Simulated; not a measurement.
Isoelectronic series with 6 electrons, each ion in its NIST ground configuration. Method: Dirac Kohn-Sham, PBE, spin-unpolarised, spherical densities, finite nucleus; open shells fill j = l - 1/2 first; Fermi nuclear charge, rms radius of each element as measured or else 0.836 A^(1/3) + 0.57 fm; computed with a radial shooting solver on a logarithmic mesh with Libxc functionals. Total energies (hartree) and mean radii <r> (bohr):

ion,configuration,E (hartree),2p1/2,2s1/2,1s1/2
Cf92+,[He] 2s2 2p2,-16733.8520,0.03972,0.04982,0.01238
Es93+,[He] 2s2 2p2,-17159.7494,0.03900,0.04901,0.01218
Fm94+,[He] 2s2 2p2,-17594.4598,0.03829,0.04821,0.01198
Md95+,[He] 2s2 2p2,-18038.7439,0.03759,0.04742,0.01179
No96+,[He] 2s2 2p2,-18492.6647,0.03690,0.04664,0.01160
Lr97+,[He] 2s2 2p2,-18956.0331,0.03622,0.04587,0.01141
Rf98+,[He] 2s2 2p2,-19430.1226,0.03554,0.04511,0.01122
Db99+,[He] 2s2 2p2,-19914.8247,0.03487,0.04436,0.01104
Sg100+,[He] 2s2 2p2,-20410.5045,0.03421,0.04362,0.01086
Bh101+,[He] 2s2 2p2,-20917.5484,0.03355,0.04289,0.01068
Hs102+,[He] 2s2 2p2,-21436.6301,0.03290,0.04217,0.01050
Mt103+,[He] 2s2 2p2,-21966.6738,0.03226,0.04145,0.01032
Ds104+,[He] 2s2 2p2,-22509.6704,0.03162,0.04075,0.01015

Run times: 13 timed runs behind this took 0.03 to 0.04 s of wall time each (median 0.03 s), on one thread (processor not recorded).
